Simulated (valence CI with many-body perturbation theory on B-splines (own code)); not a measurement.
## Cn97+: calculated level list

Method: configuration interaction combined with many-body perturbation theory (CI+MBPT): five valence electrons over a frozen Dirac-Fock core [Ne], radial functions for each j: 11 s, 11 p, 10 d, 8 f, 5 g, 2 h, with the one-electron correlation potential Σ1, the two-electron term Σ2, the three-electron term Σ3, Breit, model QED; selected CI, second order for the rest, scaled by the run's own slope (own B-spline code, finite nucleus).

No measured spectrum was set against this ion. As an estimate, large intervals hold to a few tenths of a per cent, small ones and those within an open d or f shell to about a per cent. Among the levels kept, up to 4000 cm⁻¹ of a level comes from second order outside the variational space, and about a tenth of that is noise between levels of different J, which matters for small intervals. The start configuration was taken from a lighter ion of the sequence.

Levels 136 to 180 of 186, with energies above the lowest level, (3s^2 3p1/2^2 3p3/2) J=3/2. "Leading %" is the weight of the configuration and term that name the level; weights of strongly mixed levels are sums over their largest components and can fall short. In the jj column 3d3/2^4 stands for four electrons in 3d with j = 3/2.

```
No.  Configuration  Term     J  E (Ry)  Leading %     Second component                     Leading jj
136        3s2 3d3    2D   3/2  527.02         12      10 % 3s2 3d3 4F  3s 3p1/2 3p3/2 3d3/2^2 (56 %)
137     3s 3p2 3d2    2P   1/2  527.88         38   21 % 3s 3p2 3d2 4D  3s 3p1/2 3p3/2 3d3/2^2 (99 %)
138      3s 3p3 3d   4G°  11/2  529.30         97                       3s 3p1/2 3p3/2^2 3d5/2 (97 %)
139      3s 3p3 3d   4F°   9/2  529.55         60   29 % 3s 3p3 3d 2G°  3s 3p1/2 3p3/2^2 3d5/2 (96 %)
140     3s 3p2 3d2    2F   5/2  529.57         29   17 % 3s 3p2 3d2 4G  3s 3p1/2 3p3/2 3d3/2^2 (89 %)
141      3s 3p3 3d   4D°   1/2  529.74         40   21 % 3s 3p3 3d 2P°  3s 3p1/2 3p3/2^2 3d5/2 (90 %)
142     3s 3p2 3d2    2D   3/2  529.89         15   11 % 3s 3p2 3d2 4F  3s 3p1/2 3p3/2 3d3/2^2 (82 %)
143     3s 3p2 3d2    2P   1/2  530.29         31   22 % 3s 3p2 3d2 4D  3s 3p1/2 3p3/2 3d3/2^2 (90 %)
144      3s 3p3 3d   4D°   5/2  531.31         34   26 % 3s 3p3 3d 4P°  3s 3p1/2 3p3/2^2 3d5/2 (92 %)
145      3s 3p3 3d   4D°   3/2  532.16         35   22 % 3s 3p3 3d 2D°  3s 3p1/2 3p3/2^2 3d5/2 (96 %)
146      3s 3p3 3d   2S°   1/2  532.24         43   32 % 3s 3p3 3d 2P°  3s 3p1/2 3p3/2^2 3d5/2 (96 %)
147      3s 3p3 3d   2F°   7/2  532.26         46   14 % 3s 3p3 3d 4D°  3s 3p1/2 3p3/2^2 3d5/2 (82 %)
148      3s 3p3 3d   4D°   5/2  532.28         29   18 % 3s 3p3 3d 4P°  3s 3p1/2 3p3/2^2 3d5/2 (86 %)
149     3s2 3p2 4p   2P°   3/2  532.58         36  19 % 3s2 3p2 4p 4D°     3s^2 3p1/2^2 4p3/2 (100 %)
150      3s 3p3 3d   2P°   3/2  533.03         46   16 % 3s 3p3 3d 4S°  3s 3p1/2 3p3/2^2 3d5/2 (82 %)
151      3s 3p3 3d   2G°   9/2  533.07         49  16 % 3s2 3p 3d2 4G°  3s 3p1/2 3p3/2^2 3d5/2 (61 %)
152      3s 3p3 3d   4D°   7/2  533.31         18   12 % 3s 3p3 3d 2G°  3s 3p1/2 3p3/2^2 3d5/2 (74 %)
153      3s 3p3 3d   4D°   5/2  533.64         26   21 % 3s 3p3 3d 2D°  3s 3p1/2 3p3/2^2 3d5/2 (74 %)
154      3s 3p3 3d   2D°   5/2  534.91         40   22 % 3s 3p3 3d 4P°  3s 3p1/2 3p3/2^2 3d5/2 (93 %)
155      3s 3p3 3d   4D°   7/2  535.23         36   20 % 3s 3p3 3d 2F°  3s 3p1/2 3p3/2^2 3d5/2 (91 %)
156      3s 3p3 3d   2F°   7/2  535.46         41   20 % 3s 3p3 3d 4F°  3s 3p1/2 3p3/2^2 3d5/2 (89 %)
157      3s 3p3 3d   2P°   3/2  535.52         21   13 % 3s 3p3 3d 2D°  3s 3p1/2 3p3/2^2 3d5/2 (76 %)
158        3s2 3d3    2D   3/2  535.69         27      22 % 3s2 3d3 4F            3s^2 3d3/2^3 (60 %)
159      3s 3p3 3d   2D°   5/2  535.86         30   24 % 3s 3p3 3d 2F°  3s 3p1/2 3p3/2^2 3d5/2 (83 %)
160      3s 3p3 3d   2S°   1/2  536.30         21   19 % 3s 3p3 3d 4D°  3s 3p1/2 3p3/2^2 3d5/2 (68 %)
161      3s 3p3 3d   2P°   3/2  537.17         22   21 % 3s 3p3 3d 2D°  3s 3p1/2 3p3/2^2 3d5/2 (84 %)
162      3s 3p3 3d   2D°   3/2  537.77         22   11 % 3s 3p3 3d 2P°  3s 3p1/2 3p3/2^2 3d5/2 (78 %)
163      3s 3p3 3d   4D°   5/2  537.80         13   12 % 3s 3p3 3d 2D°  3s 3p1/2 3p3/2^2 3d5/2 (74 %)
164     3s2 3p 3d2   4G°   9/2  538.15         46   21 % 3s 3p3 3d 2G°  3s^2 3p3/2 3d3/2 3d5/2 (69 %)
165     3s2 3p 3d2   2H°  11/2  538.29         74  23 % 3s2 3p 3d2 4G°  3s^2 3p3/2 3d3/2 3d5/2 (97 %)
166     3s2 3p 3d2   4F°   7/2  539.26         27   17 % 3s 3p3 3d 2F°  3s^2 3p3/2 3d3/2 3d5/2 (62 %)
167     3s2 3p 3d2   2G°   7/2  539.55         40  20 % 3s2 3p 3d2 4D°  3s^2 3p3/2 3d3/2 3d5/2 (92 %)
168     3s2 3p 3d2   4D°   5/2  539.90         23  19 % 3s2 3p 3d2 2F°  3s^2 3p3/2 3d3/2 3d5/2 (75 %)
169     3s2 3p 3d2   4P°   5/2  539.99         41  20 % 3s2 3p 3d2 4D°  3s^2 3p3/2 3d3/2 3d5/2 (77 %)
170     3s2 3p 3d2   4D°   3/2  540.43         22  19 % 3s2 3p 3d2 2D°  3s^2 3p3/2 3d3/2 3d5/2 (68 %)
171     3s2 3p 3d2   2S°   1/2  541.17         22   19 % 3s 3p3 3d 2S°  3s^2 3p3/2 3d3/2 3d5/2 (60 %)
172     3s2 3p 3d2   2G°   7/2  541.96         32  16 % 3s2 3p 3d2 2F°  3s^2 3p3/2 3d3/2 3d5/2 (78 %)
173     3s2 3p 3d2   2G°   9/2  542.14         58  17 % 3s2 3p 3d2 2H°  3s^2 3p3/2 3d3/2 3d5/2 (84 %)
174     3s2 3p 3d2   4D°   5/2  542.70         31  19 % 3s2 3p 3d2 2D°  3s^2 3p3/2 3d3/2 3d5/2 (71 %)
175     3s2 3p 3d2   2D°   3/2  543.02         47  10 % 3s2 3p 3d2 4P°  3s^2 3p3/2 3d3/2 3d5/2 (87 %)
176     3s2 3p 3d2   4S°   3/2  543.66         24   12 % 3s 3p3 3d 2P°  3s^2 3p3/2 3d3/2 3d5/2 (64 %)
177     3s2 3p 3d2   2P°   1/2  543.84         69  20 % 3s2 3p 3d2 4D°  3s^2 3p3/2 3d3/2 3d5/2 (93 %)
178     3s2 3p 3d2   2F°   5/2  544.14         63  12 % 3s2 3p 3d2 2D°  3s^2 3p3/2 3d3/2 3d5/2 (80 %)
179     3s2 3p2 4d    2D   3/2  544.46         44   31 % 3s2 3p2 4d 4F     3s^2 3p1/2^2 4d3/2 (100 %)
180      3s 3p 3d3   4F°   3/2  545.59          9      9 % 3p3 3d2 4F°   3p1/2^2 3p3/2 3d3/2^2 (64 %)
```

Where two levels of one J and parity lie close, their mixing, g and order are uncertain.

A run of the calculation behind this took 2.8 min on one thread of Arm Neoverse V1. The host was shared with other jobs.
